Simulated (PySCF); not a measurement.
C$_{2}$H$_{13}$N$_{2}$PSi$_{2}$: full NMR table

- Formula: C2H13N2PSi2
- SMILES: CP(C)(=N)N([SiH3])[SiH3]
- Point group of the computed structure: C1
- Carbon signals: 1
- Proton signals: 3

Bonds (- single, = double, # triple, : aromatic): C1-P2, P2-C3, P2=N4, P2-N5, N5-Si6, N5-Si7. C1 carries H8, H9, H10; C3 carries H11, H12, H13; N4 carries H14; Si6 carries H15, H16, H17; Si7 carries H18, H19, H20.

- geometry: GFN2-xTB
- NMR shieldings at PBE0/pcSseg-1/GIAO
- code: PySCF
- relativity neglected, one averaged value for each set of equivalent atoms, in vacuum, one conformer

δ = σ(ref) − σ, references computed at the same level: TMS for 1H and 13C and 29Si; H3PO4 for 31P; NH3 for 15N.

```tsv
carbon	δC, type	δH (multiplicity)	HMBC from (2–3 bonds)	span of the C tensor (ppm)
C1/C3	24.8, CH3	1.48 (m)	H8/H9/H10/H11/H12/H13	43
```

Other nuclei:
```tsv
atoms	nucleus	environment	δ (ppm)	σ (ppm)
H15/H16/H17/H18/H19/H20	1H	hydrogen on a silicon bonded to N	4.80	26.91
H14	1H	hydrogen on a nitrogen bonded to P	0.31	31.41
P2	31P	phosphorus bonded to 2 C, 2 N	13.1	305.3
Si6/Si7	29Si	silicon bonded to N, 3 H	-55.5	404.6
N4	15N	nitrogen bonded to P, H	62.3	205.4
N5	15N	nitrogen bonded to P, 2 Si	25.3	242.4
```

1. δC 24.8: methyl carbon bonded to P.
2. δH 4.80: hydrogen on a silicon bonded to N.
3. δH 1.48: hydrogen on a methyl carbon bonded to P.
4. δH 0.31: hydrogen on a nitrogen bonded to P; labile proton, position sensitive to the medium.

OH/NH shifts are gas-phase values; hydrogen bonding in solution moves them, usually downfield. Splittings by 31P in the carbon and heteronuclear signals aren't shown, as no couplings were computed. Shifts are as computed. Against solution values, carbons near 30 ppm lie about +3 ppm off and those near 130 ppm about +5 ppm. Of 1211 compounds with measured shifts, 218 miss one by over three times the rms of a fit or turn the order of signals round; such compounds aren't used in these exercises. Experimental scales use liquid or dissolved standards, which lie at an offset from isolated NH3 (liquid NH3: subtract about 20 ppm) and H3PO4. No couplings were computed; multiplicities are counted from neighbouring protons, with m where these are inequivalent, close in shift, in a saturated or five-membered ring or joined by F or P, and br s for small geminal =CH2 splittings.

The PBE0/pcSseg-1 NMR shielding run behind this (20 atoms in its input) needed 37 s on one thread of Arm Neoverse V2, with a peak memory of 0.91 GiB. The host was shared with other jobs.
